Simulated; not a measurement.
Species: Rf3+. Configuration: [Rn] 5f14 7s1 (the NIST ground configuration). All-electron calculation, scalar-relativistic Kohn-Sham, LDA (Slater exchange, Perdew-Wang correlation), spin-unpolarised, spherical densities, point nucleus. Program: a radial shooting solver on a logarithmic mesh with Libxc functionals.

Unscreened Slater integrals over Kohn-Sham orbitals (cm^-1).

F0(7s,7s): 73705
F0(7s,5f): 92821
G3(7s,5f): 5305.8
F0(7s,6p): 88230
G1(7s,6p): 11156
F0(7s,6s): 90996
G0(7s,6s): 4237.8
F0(5f,5f): 213470
F2(5f,5f): 106480
F4(5f,5f): 69889
F6(5f,5f): 51477
F0(5f,6p): 159160
F2(5f,6p): 66846
G2(5f,6p): 39169
G4(5f,6p): 29597
F0(5f,6s): 187790
G3(5f,6s): 55202
F0(6p,6p): 137750
F2(6p,6p): 75500
F0(6p,6s): 151800
G1(6p,6s): 90811
F0(6s,6s): 173850

Cost: the calculation behind this needed 0.27 s of wall time on one thread (processor not recorded).
